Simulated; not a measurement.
Reactions of C$_{2}$H$_{4}$InNO (`C[O][InH][C]#N`).

Calculated with an electronic-structure code (gas phase, PBE0-D4/def2-TZVP geometries, no zero-point term in ΔE). CCSD(T)/CBS adds triple-zeta CCSD(T) − MP2 to the extrapolated MP2 energy (def2 sets, frozen cores). This one scheme is used for every species, atoms too. Open shells (•) are unrestricted, without spin–orbit coupling. Spin–orbit coupling would lower the free atoms: a little for C, O; strongly for In. Elements past krypton have def2 core potentials. Bonds to Ga, In are less sure, by a few kJ/mol each and by 10 to 20 or more in all where they break to atoms, as the def2 sets lack core-valence functions. Scalar relativity is left out up to krypton. Each species was taken in one conformer, which may not be the lowest.

```csv
reaction,MP2/CBS(def2) (kJ/mol)
`C[O][InH][C]#N` → 2 C• + 4 H• + In• + N• + O•,3405
`C[O][InH][C]#N` + H₂ → `C[O][InH2]` + `C#N`,35
`C[O][InH][C]#N` + CH₃OH → `C[O][InH][O]C` + `C#N`,15
`C[O][InH][C]#N` + CH₄ → `C[O][InH][CH3]` + `C#N`,64
`C[O][InH][C]#N` + HCl → `C[O][InH][Cl]` + `C#N`,-84
`C[O][InH][C]#N` + H₂ → `N#[C][InH2]` + CH₃OH,26
`C[O][InH][C]#N` + `[OH][GaH2]` → `N#C[O][GaH2]` + `C[O][InH2]`,112
`C[O][InH][C]#N` + `CCO` → `N#CCCO` + `C[O][InH2]`,60
`C[O][InH][C]#N` → `N#[C][InH2]` + `C=O`,154
`C[O][InH][C]#N` + CH₄ → `[CH3][InH][C]#N` + CH₃OH,51
```

**Question.** Give the CCSD(T)/CBS values in the same order. (An estimate is asked.)

**Answer.** Computed: 3323, 28, 17, 65, -81, 18, 107, 58, 143, 51 kJ/mol.

Largest T1 diagnostic: 0.017, for `C[O][InH][C]#N`.

Wall times of runs on species here (2 to 12 atoms): PBE0-D4/def2-TZVP relaxation (17 runs), 0.15 s to 2.6 min each; PBE0-D4/def2-TZVP vibrational analysis (17 runs), 0.15 s to 3.9 min each. They ran on 2 to 4 threads of various AMD EPYC and Arm Neoverse processors (where recorded). Some hosts were shared with other jobs. The program was a development build.
